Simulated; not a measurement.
Gas-phase electronic energies from the program, PBE0-D4/def2-TZVP geometries. CCSD(T)/CBS is the MP2 limit (def2-TZVPP, def2-QZVPP) plus CCSD(T) − MP2 in def2-TZVPP, frozen cores. This one scheme is used for every species. Functionals use def2-TZVPP. HSE06 is defined as in plane-wave codes. Elements past krypton have def2 core potentials. For Sn outer-core shells are correlated without core-valence functions, which leaves a few kJ/mol of doubt a bond.

`[SnH3][c]1ccccc1` + NH₃ → `[NH2][SnH3]` + `c1ccccc1`  (ligand exchange at the Sn–C bond)

**Question.** Is it downhill or uphill in electronic energy at CCSD(T)/CBS, and by how much? (An estimate is asked.)

**Answer.** Computed: Downhill: ΔE = -6.9 kJ/mol.

**Question.** What do these levels give: LDA (SPW92), BLYP-D4, B97M-V, HSE06-D4, BHLYP-D4, ωB97X-V, PBE-QIDH, BLYP, HF/def2-SVP, CCSD/def2-SVP, MP2/def2-TZVPP, CCSD/CBS(def2)? (Best estimate.)

**Answer.** The calculation gave: LDA (SPW92) -9.2, BLYP-D4 -10.4, B97M-V -16.6, HSE06-D4 -8.3, BHLYP-D4 -11.9, ωB97X-V -13.6, PBE-QIDH -8.0, BLYP -21.6, HF/def2-SVP -20.9, CCSD/def2-SVP -9.8, MP2/def2-TZVPP 1.1, CCSD/CBS(def2) -10.4 kJ/mol.

Largest T1 diagnostic among the species: 0.013.

The D4 term adds +9.7 kJ/mol with B3LYP and +5.7 kJ/mol with PBE0; it sums over pairs of atoms, weighted by their polarisabilities, and B3LYP, whose exchange is more repulsive, gets the larger term. Leaving LDA and LC-ωPBE aside and taking each functional with its dispersion term where it has one, the values, not all of them listed here, spread over 9.8 kJ/mol, from B97M-V to revPBE-D4. LDA lies +5.1 kJ/mol from PBE without D4. In def2-TZVPP, CCSD(T) changes the Hartree–Fock value by +21.6 kJ/mol (the triples alone add +3.4 kJ/mol) and MP2 changes it by +27.1 kJ/mol.

B3LYP here is the variant with VWN-RPA as its local correlation; programs differ in this.

Wall-clock times of runs on species here (4 to 15 atoms): revPBE-D4/def2-TZVPP single point (4 runs), 0.56 to 20 s each on 2 to 4 threads, plus one NVIDIA H100 GPU for one of the runs; PBE0-D4/def2-TZVP vibrational analysis (3 runs), 7.5 s to 2.9 min each on 2 threads, plus one NVIDIA H100 GPU for one of the runs. They ran on AMD EPYC 7R13 or Arm Neoverse V1 (where recorded). Some hosts and some GPUs were shared, and the program was a development build.
